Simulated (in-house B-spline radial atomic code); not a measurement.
Removing one electron from Np⁷⁹⁺

Closed shell [Ne] 3s2 (3p1/2)2. Computed with a B-spline radial code for spherical atoms: Koopmans values of Dirac-Hartree-Fock plus a diagonal self-energy, in second order or with its direct term screened (direct RPA, with the hole-particle interaction, or full time-dependent Hartree-Fock), linearised in energy; no-pair Dirac-Coulomb Hamiltonian, finite nucleus. Shifts add to the Koopmans value (the ΔSCF shift is orbital relaxation alone); the final value takes TDHF screening with Breit and QED.

The shells are closed in jj coupling only; the real ground state mixes other jj configurations.

Command:
```bash
python run_mb.py task.json out
```
Settings (nuclear radius in fm, box in bohr, cutoff in hartree; a minus after a letter marks j = l - 1/2):
```
basis_form          2
Z                   93
core_configuration  [Ne] 3s2 3p-2
rms_radius          5.74355
mass_number         237
speed_of_light      137.036
box_radius          1.854
lmax                7
intervals           55
virtual_cutoff      34596.0
```

Run time, properties included: 6.5 s on 1 thread of Arm Neoverse N1 (shared host).

Energies in eV:

```csv
subshell,Koopmans,ΔSCF shift,second order,direct RPA,hole-particle,TDHF,Breit + QED,final
3p1/2,11761.84,-0.728,?,?,?,?,?,?
3s1/2,12010.31,-0.599,0.806,0.905,0.706,0.721,-27.314,11983.71
```

Q: What does the self-energy do to 3p1/2?

A: It shifts the removal energy by 1.383 eV in second order, 1.386 with direct RPA, 1.338 with the hole-particle term and 1.359 with TDHF screening (quasi-particle weight 0.999); Breit and QED add -27.054 eV. The final value is 11736.14 eV, against 11730 ± 140 eV (NIST, tabulated theory).
